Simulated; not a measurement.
Results of a calculation; reference values are marked as such.
Species: Md81+. Configuration: [Ar] 3d2. Level of theory: Dirac Kohn-Sham, PBE, spin-unpolarised, spherical densities, point nucleus; open shells fill j = l - 1/2 first (a radial shooting solver on a logarithmic mesh with Libxc functionals).

Normalised radial functions P(r) = r R(r) (large component), r in bohr:

```
   r/bohr * 2p3/2 (the largest magnitude, 4.27, reaches the edge; | marks zero)
 0.001115 *
 0.001406 |*
 0.001773 |*
 0.002236 | *
  0.00282 | *
 0.003556 |   *
 0.004485 |    *
 0.005656 |       *
 0.007132 |          *
 0.008995 |              *
  0.01134 |                    *
  0.01431 |                           *
  0.01804 |                                   *
  0.02275 |                                           *
  0.02869 |                                                  *
  0.03618 |                                                      *
  0.04563 |                                                     *
  0.05755 |                                              *
    0.072 |                                   *
   0.0908 |                      *
   0.1145 |           *
   0.1444 |    *
   0.1821 |*
   0.2297 *
   0.2896 *
   0.3653 *
   0.4606 *
   0.5809 *
   0.7326 *
```

2p3/2: eigenvalue -28265 eV, 0 radial nodes, <r> = 0.0498 bohr, 90 % of the charge inside 0.0810 bohr.

The run behind this needed 0.08 s of wall time on one thread (processor not recorded).
